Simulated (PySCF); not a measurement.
# ²⁹Si chemical shifts

PySCF 2.14 calculation with NMR shieldings at PBE0/pcSseg-1/GIAO and geometry from GFN2-xTB; averaged over atoms made equivalent by symmetry, fast rotation or ring inversion, one computed conformer, gas phase, no relativistic terms.

Shieldings were converted by a linear fit to measured shifts: ²⁹Si: δ = 279.94 − 0.822σ (rms 8.9 ppm, 72 shifts, 25.8 ppm with the 6 outliers that the fit left out vs TMS, solution or neat liquid). A few per cent of atoms miss by over 2 rms, more outside the fitted compound classes.

Problem. Give the ²⁹Si shifts of `[SiH3]Oc1ccncc1`, `CC[C@H]([SiH3])C[SiH2]C(F)(F)F`.

Solution. 
| compound | environment | δ (ppm) |
| --- | --- | --- |
| [SiH3]Oc1ccncc1 | silicon bonded to O, 3 H | -41.3 |
| [CH3:1][CH2:2][C@H:3]([SiH3:4])[CH2:5][SiH2:6][C:7]([F:8])([F:9])[F:10] | Si6: silicon bonded to 2 C, 2 H | -44.2 |
| [CH3:1][CH2:2][C@H:3]([SiH3:4])[CH2:5][SiH2:6][C:7]([F:8])([F:9])[F:10] | Si4: silicon bonded to C, 3 H | -56.8 |

Problem. Order these by ²⁹Si shift, lowest first.
A. C=CC/C(C#N)=N/[SiH2]C=O
B. C#CC[Si@@](C)(C#N)NC=O
C. N#CC1=CC[SiH2]OC1
D. O=C(Cl)/C([SiH3])=C\Cl

Solution. D (-66.1 ppm, silicon bonded to C, 3 H), A (-57.8 ppm, silicon bonded to C, N, 2 H), C (-33.9 ppm, silicon bonded to C, O, 2 H, in a 6-membered ring), B (-25.6 ppm, silicon bonded to 3 C, N).

Run times: 6 timed runs behind this (PBE0/pcSseg-1 NMR shielding; inputs of 11 to 23 atoms) took 25 s to 1.8 min of wall time each (median 77 s), on one thread of various Arm Neoverse and Intel Xeon processors (where recorded). Some hosts were shared with other jobs, which can slow a run.
